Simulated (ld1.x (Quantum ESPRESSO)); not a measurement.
# Pseudopotential generation for Tl: PAW, PBE, scalar-relativistic.

Tl, PAW, made with ld1.x (Quantum ESPRESSO) 7.5 (PBE, scalar-relativistic). Core [Xe] 4f14, reference 5d10 6s2 6p1. Waves: 6s (bound): rcut 1.50, rcutus 2.10 bohr; 6s channel at 2.1 Ry: rcut 1.50, rcutus 2.10 bohr; 6p (bound): rcut 2.30, rcutus 2.95 bohr; 6p channel at 3 Ry: rcut 2.30, rcutus 2.95 bohr; 5d (bound): rcut 1.85, rcutus 2.40 bohr; 5d channel at 0.45 Ry: rcut 1.85, rcutus 2.40 bohr. Local part: all-electron potential smoothed inside 1.65 bohr (lloc = -1). Core correction: Bessel-smoothed model core inside 1.00 bohr. Augmentation charge: BESSEL, radius 1.70 bohr.

All-electron outer shells of the reference configuration (PBE, scalar-relativistic, ld1.x):

| shell | level (eV) | outermost node (bohr) | outermost maximum (bohr) |
| --- | --- | --- | --- |
| 4f | -114.03 | – | 0.36 |
| 5p | -76.10 | 0.50 | 0.91 |
| 5d | -15.49 | 0.53 | 1.11 |
| 6s | -9.55 | 1.04 | 2.08 |
| 6p | -2.37 | 1.23 | 2.91 |

Question: Does the generator finish with these settings?

Answer: Yes, a potential is produced and its reference levels are reproduced.

Question: What does a ghost test show?

Answer: Ghost state, extra bound levels that the all-electron valence spectrum of the same l lacks: s at -64.0 eV (d not tested). A true bound ghost makes a file unfit for plane-wave use. The logarithmic derivative shows an extra or strongly shifted pseudo pole above the reference energy (p near 1.82 Ry, d near -0.19 Ry).

Question: Is the overlap operator S = 1 + Σ q|β⟩⟨β| positive definite (Bessel basis up to 400 Ry)?

Answer: No: its lowest eigenvalue is -7.934, in the d channel, so the generalised eigenproblem breaks down once the basis is large enough.

Test run stopped at test 1 of 7 (negative rho).

Its overlap operator is not positive definite in a basis up to 400 Ry (lowest eigenvalue d -7.93), so the file is unfit for use: the generalised eigenproblem breaks down once the basis is large enough, and its test numbers describe a broken file.

Cost: the calculation behind this took 1.2 s (wall time) on one thread (processor not recorded).
